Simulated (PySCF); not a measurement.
Results of a calculation; reference values are marked as such.
**SiGeH3Cl2O**

SiGeH3Cl2O is a small molecule (built as: Si site whose three back bonds go to OGeH3, Cl, Cl), neutral, doublet. The structure, one conformer, was relaxed in the gas phase by PBE0-D3(BJ)/def2-SVP. No frequency run checks that it is a minimum.

SMILES: Cl[Si](Cl)[O][GeH3]

Coordinates in Å:
```
Si1    -0.808    0.384    1.607
O2      0.522    0.168    0.686
Ge3     0.882    0.063   -1.075
Cl4    -1.029   -1.219    2.899
Cl5    -2.476    0.466    0.362
H6      0.134   -1.155   -1.635
H7      2.404   -0.106   -1.142
H8      0.417    1.371   -1.730
```

EPR values by unrestricted B3LYP, IGLO-III on Cl O Si, def2-TZVP-core on Ge, pcH-1 on H (-core: s and p functions uncontracted, three tight s functions added).

(1) Predict g and the largest hyperfine couplings. Where does the spin sit?

(2) How do the isotropic couplings move with BHandHLYP?

Answers

(1) g = 2.0010, 2.0026, 2.0054. The spin sits on Si1 (75 %, bonded to 2 Cl + 1 O) by Mulliken populations.
```
atom  isotope  isotropic (MHz)  dipolar, principal values (MHz)
 Si1     29Si          -1243.2               -108.3, 53.7, 54.6
  O2      17O            -71.5                -21.7, 10.4, 11.3
 Cl4     35Cl             41.9               -24.5, -24.3, 48.8
 Cl5     35Cl             37.7               -22.0, -21.8, 43.8
  H6       1H              6.1                  -1.0, -0.7, 1.7
 Ge3     73Ge             -3.1                   -1.8, 0.8, 1.0
```

(2) Si1 -1243.2 to -1274.9 MHz, O2 -71.5 to -70.6 MHz, Cl4 41.9 to 43.3 MHz, Cl5 37.7 to 40.0 MHz.

Hyperfine couplings lack scalar relativity, which matters from Cu on.

Time and hardware: of two timed runs behind this (inputs of 8 atoms), the shorter needed 2.4 min of wall time and the longer 2.7 min, on one thread of Arm Neoverse V2. The hosts were shared, so the times are rough.
